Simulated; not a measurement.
The numbers below are computed, except where a source is named.
All-electron atom: Fm XVIII in [Hg] 5f3. Code: a radial shooting solver on a logarithmic mesh with Libxc functionals. Model: scalar-relativistic Kohn-Sham, LDA (Slater exchange, VWN5 correlation), spin-polarised, spherical densities, point nucleus; open shells are filled with parallel spins first (spin-orbit coupling, left out, can overturn this in heavy ions).

Unscreened Slater integrals over Kohn-Sham orbitals (hartree). They are taken over the spin-up orbitals.

integral     value
F0(5f,5f)   1.0928
F2(5f,5f)  0.57014
F4(5f,5f)  0.38545
F6(5f,5f)  0.28855
F0(5f,6s)  0.93461
G3(5f,6s)  0.24076
F0(5f,5d)   1.1707
F2(5f,5d)  0.60335
F4(5f,5d)  0.40671
G1(5f,5d)  0.74730
G3(5f,5d)  0.47362
G5(5f,5d)  0.34313
F0(5f,5p)   1.2208
F2(5f,5p)  0.60547
G2(5f,5p)  0.54407
G4(5f,5p)  0.37565
F0(6s,6s)  0.84964
F0(6s,5d)  0.97539
G2(6s,5d)  0.17394
F0(6s,5p)   1.0001
G1(6s,5p)  0.10599
F0(5d,5d)   1.2726
F2(5d,5d)  0.67650
F4(5d,5d)  0.46527
F0(5d,5p)   1.3407
F2(5d,5p)  0.70690
G1(5d,5p)  0.88784
G3(5d,5p)  0.56357
F0(5p,5p)   1.4251
F2(5p,5p)  0.76767

Derived for the open shells (J is the average intra-shell exchange parameter used in DFT+U). 5f: F4/F2 = 0.676, F6/F2 = 0.506, J = (286 F2 + 195 F4 + 250 F6)/6435 = 0.04823 hartree.

The calculation behind this needed 0.38 s of wall time on one thread (processor not recorded).
